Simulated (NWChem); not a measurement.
```
                     SMILES         formula  geometry optimised at
-  ------------------------  --------------  ---------------------
A             [SiH3]B(Cl)Cl        BSiH3Cl2          PBE0/def2-SVP
B                       ICl             ICl    PBE-D3(BJ)/def2-SVP
C  [NH2][W](=[O])([OH])=[S]         WNH3SO2          PBE0/def2-SVP
D               [Cl][Pb][I]  PbICl, singlet    PBE-D3(BJ)/def2-SVP
```

Rank by dipole moment, lowest first, as NWChem gives it at B3LYP/def2-SVP; def2 core potentials past Kr. Flexible species stand in one conformer each, which need not be the lowest.

A (0.13 D), B (1.37 D), C (3.61 D), D (4.13 D)
